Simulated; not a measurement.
The rhenium ion Re4+, 71 electrons, occupied as [Kr] 4d10 4f14 5s2 5p5.75 5d3 6s0.25 (fractional occupations, a model configuration).

All-electron calculation, scalar-relativistic Kohn-Sham, BP86, spin-polarised, spherical densities, point nucleus; open shells are filled with parallel spins first (spin-orbit coupling, left out, can overturn this in heavy ions). Program: a radial shooting solver on a logarithmic mesh with Libxc functionals.

Energy parts (eV):
total: -454171.05
kinetic: 502015.34
electron-nucleus: -1121032.45
Hartree: 173854.38
exchange-correlation: -9008.33

Orbitals (lengths in bohr, moments of r in powers of bohr; r(90%) holds 90 % of the orbital's charge):
1s up: occ. 1; eigenvalue (eV) -71723.74; <1/r> 88.81; r(90%) 0.0329
1s down: occ. 1; eigenvalue (eV) -71723.71; <1/r> 88.81; r(90%) 0.0329
2s up: occ. 1; eigenvalue (eV) -12474.02; <1/r> 20.77; r(90%) 0.118
2s down: occ. 1; eigenvalue (eV) -12473.80; <1/r> 20.77; r(90%) 0.118
2p up: occ. 3; eigenvalue (eV) -10890.88; <1/r> 18.75; r(90%) 0.111
2p down: occ. 3; eigenvalue (eV) -10890.70; <1/r> 18.75; r(90%) 0.111
3s up: occ. 1; eigenvalue (eV) -2923.869; <1/r> 7.694; r(90%) 0.289
3s down: occ. 1; eigenvalue (eV) -2923.790; <1/r> 7.694; r(90%) 0.289
3p up: occ. 3; eigenvalue (eV) -2457.120; <1/r> 7.086; r(90%) 0.296
3p down: occ. 3; eigenvalue (eV) -2457.029; <1/r> 7.086; r(90%) 0.296
3d up: occ. 5; eigenvalue (eV) -1928.263; <1/r> 6.691; r(90%) 0.278
3d down: occ. 5; eigenvalue (eV) -1928.109; <1/r> 6.690; r(90%) 0.278
4s up: occ. 1; eigenvalue (eV) -647.1184; <1/r> 3.275; r(90%) 0.632
4s down: occ. 1; eigenvalue (eV) -646.8978; <1/r> 3.275; r(90%) 0.632
4p up: occ. 3; eigenvalue (eV) -494.0428; <1/r> 2.972; r(90%) 0.681
4p down: occ. 3; eigenvalue (eV) -493.8311; <1/r> 2.971; r(90%) 0.680
4d up: occ. 5; eigenvalue (eV) -302.0807; <1/r> 2.648; r(90%) 0.749
4d down: occ. 5; eigenvalue (eV) -301.8272; <1/r> 2.648; r(90%) 0.748
4f up: occ. 7; eigenvalue (eV) -89.0597; <1/r> 2.165; r(90%) 0.953
4f down: occ. 7; eigenvalue (eV) -88.5933; <1/r> 2.173; r(90%) 0.944
5s up: occ. 1; eigenvalue (eV) -131.9763; <1/r> 1.301; r(90%) 1.47
5s down: occ. 1; eigenvalue (eV) -130.0620; <1/r> 1.311; r(90%) 1.46
5p up: occ. 3; eigenvalue (eV) -93.1603; <1/r> 1.109; r(90%) 1.71
5p down: occ. 2.75; eigenvalue (eV) -90.7559; <1/r> 1.119; r(90%) 1.70
5d up: occ. 3; eigenvalue (eV) -48.1759; <1/r> 0.8112; r(90%) 2.35
5d down: occ. 0; eigenvalue (eV) -45.2965; <1/r> 0.8126; r(90%) 2.37
5f up: occ. 0; eigenvalue (eV) -18.3092; <1/r> 0.3917; r(90%) 4.73
6s up: occ. 0.25; eigenvalue (eV) -41.0198; <1/r> 0.5523; r(90%) 3.30
6s down: occ. 0; eigenvalue (eV) -38.7961; <1/r> 0.5373; r(90%) 3.38
6p up: occ. 0; eigenvalue (eV) -31.3293; <1/r> 0.4685; r(90%) 3.90
6d up: occ. 0; eigenvalue (eV) -19.8353; <1/r> 0.3473; r(90%) 5.38

The highest occupied level is 6s up at -41.020 eV. The configuration is held as typed, so some empty levels lie below it. The density falls to 0.001 e/bohr^3 at r = 3.28 bohr.

Run time: the calculation behind this needed 0.34 s on one thread (processor not recorded).
